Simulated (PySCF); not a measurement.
Molecule: `C(C(C)C)(=O)CC#N`, C₆H₉NO.

Bonds (- single, = double, # triple, : aromatic): C1-C2, C2-C3, C2-C4, C4=O5, C4-C6, C6-C7, C7#N8. C1 carries H9, H10, H11; C2 carries H12; C3 carries H13, H14, H15; C6 carries H16, H17.

Frames of a GFN2-xTB Langevin trajectory at 300 K; GIAO PBE0/pcSseg-1 shieldings in PySCF, gas phase, non-relativistic; equivalent atoms averaged within each frame.

Chemical shifts δ = σref − σ; $^{13}$C (186.93 ppm), $^{1}$H (31.72 ppm) against TMS; $^{17}$O (336.08 ppm) vs H2O; $^{15}$N (267.73 ppm) vs NH3, all at this level. The references are static minima.

Question: How do the shifts (ppm) fluctuate along the trajectory?

Answer: 
| time (fs) | C4 | C7 | C2 | C6 | C1/C3 | O5 | N8 | H12 | H16/H17 | H9/H10/H11/H13/H14/H15 |
| --- | --- | --- | --- | --- | --- | --- | --- | --- | --- | --- |
| 250 | 213.7 | 125.1 | 42.9 | 39.1 | 16.0 | 689.9 | 322.5 | 3.69 | 3.36 | 0.97 |
| 425 | 203.5 | 121.6 | 48.3 | 33.4 | 12.3 | 665.6 | 311.6 | 3.98 | 3.59 | 0.66 |
| 625 | 216.7 | 121.6 | 45.2 | 37.8 | 20.1 | 681.8 | 316.1 | 3.18 | 3.57 | 1.63 |
| 800 | 210.3 | 129.1 | 37.3 | 25.1 | 19.2 | 702.8 | 322.5 | 2.92 | 3.96 | 0.72 |
| 1000 | 215.5 | 112.4 | 48.0 | 31.1 | 24.1 | 671.8 | 297.1 | 3.76 | 2.38 | 1.68 |
| mean of frames | 211.9 | 122.0 | 44.3 | 33.3 | 18.4 | 682.4 | 314.0 | 3.50 | 3.37 | 1.13 |
| standard deviation | 5.3 | 6.2 | 4.5 | 5.6 | 4.4 | 14.7 | 10.5 | 0.44 | 0.60 | 0.49 |

5 frames give an uncertainty of the mean of about the standard deviation over 2.2 at best, since frames this close in time may not be independent; classical motion lacks zero-point vibration, and the reference would need the same averaging.

Timing: 5 timed runs behind this (PBE0/pcSseg-1 NMR shielding; inputs of 17 atoms) took 22 to 23 s of wall time each (median 22 s), on one thread of Arm Neoverse V2. The hosts were shared, so the times are rough.
